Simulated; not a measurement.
A geometry optimisation was started from the structure below. C2H7OSi (intended: SMILES C[Si](C)O), positions of C1 and Si2 exchanged.

```xyz
11

C      0.0646     0.4869     0.5574
Si     1.6361    -0.4749     0.0933
C     -1.5485    -0.4361     0.1214
O      0.1802     1.8585    -0.3495
H      2.4919    -0.1651     0.6812
H      1.4942    -1.5409     0.2424
H      1.8766    -0.3051    -0.9533
H     -1.6150    -0.5912    -0.9553
H     -2.4293     0.1241     0.4256
H     -1.5962    -1.4093     0.6028
H     -0.5546     2.4531    -0.4662
```
Charge 0, spin multiplicity 2.

Calculation: PBE0/def2-TZVP, unrestricted as run.

After 15 energy evaluations the energy has fallen by 11.08 eV and it rearranges, SMILES C[C](O)[SiH3]. Against the start: Newly counted as bonds: C1–C3 (1.91 → 1.48 Å). The end point (Cs): minimum.

Final geometry:
```xyz
11

C     -0.0568     0.3660    -0.0797
Si     1.5791    -0.4741     0.0657
C     -1.3983    -0.2442     0.0882
O     -0.0201     1.6998    -0.3742
H      2.4256     0.1215     1.1390
H      1.3123    -1.9008     0.3891
H      2.3667    -0.3972    -1.1980
H     -2.0046    -0.1460    -0.8248
H     -1.9615     0.2343     0.9033
H     -1.3258    -1.3071     0.3203
H     -0.9167     2.0478    -0.4291
```

Another start of this set ends 2.26 eV lower at this level (the intended structure, SMILES C[Si](C)O; C1). At the end point <S²> = 0.75. Bonds are judged by distance (1.2 times the sum of covalent radii, 1.32 for bridging hydrogen, 1.5 where pieces are held stiffly; atoms across a flat four-ring of two O, N, S or halogen bridges, and doubly bridged s-block atoms, are not joined).
